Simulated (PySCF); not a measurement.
In(H)2(Me)(AsH3) (CH8AsIn), SMILES [AsH3].[CH3][InH2] (of its parts, which are bonded in the computed structure), neutral, multiplicity 1. Atoms are numbered in the order given.

```xyz
11

In     0.3576    -1.0946     0.0000
H      1.2449    -1.0793     1.5069
H      1.2449    -1.0793    -1.5069
C     -1.7838    -1.5740     0.0000
H     -1.9111    -2.6683     0.0000
H     -2.2781    -1.1724    -0.8972
H     -2.2781    -1.1724     0.8972
As    -0.0684     1.8865     0.0000
H     -0.8372     2.5611     1.1248
H     -0.8372     2.5611    -1.1248
H      1.0877     2.8732     0.0000
```
Charge 0, spin multiplicity 1.

The structure is a stationary point at B3LYP-D3(BJ)/def2-SVP. The structure was generated by enumeration; whether it is a known compound was not checked. The def2 effective core potentials stand for the cores of In; spin–orbit coupling is left out.

Level of theory: r2SCAN/def2-TZVP (PySCF).

ESP charges are fitted to the potential on shells at 1.4 to 2.0 van der Waals radii. Atomic charges (e):

| atom | Löwdin | Mulliken | ESP fit |
|---|---|---|---|
| In1 | -0.01 | 0.50 | 0.62 |
| H2 | -0.09 | ? | -0.27 |
| H3 | -0.09 | ? | -0.27 |
| C4 | -0.55 | ? | -0.60 |
| H5 | 0.12 | ? | 0.14 |
| H6 | 0.12 | ? | 0.11 |
| H7 | 0.12 | ? | 0.11 |
| As8 | 0.41 | -0.14 | 0.05 |
| H9 | -0.01 | 0.08 | 0.04 |
| H10 | -0.01 | 0.08 | 0.04 |
| H11 | -0.01 | 0.08 | 0.03 |

What belongs in the gaps? (An estimate is asked for; the answer gives what the named calculation found.)


- H2, Mulliken: -0.15
- H3, Mulliken: -0.15
- C4, Mulliken: -0.67
- H5, Mulliken: 0.13
- H6, Mulliken: 0.12
- H7, Mulliken: 0.12
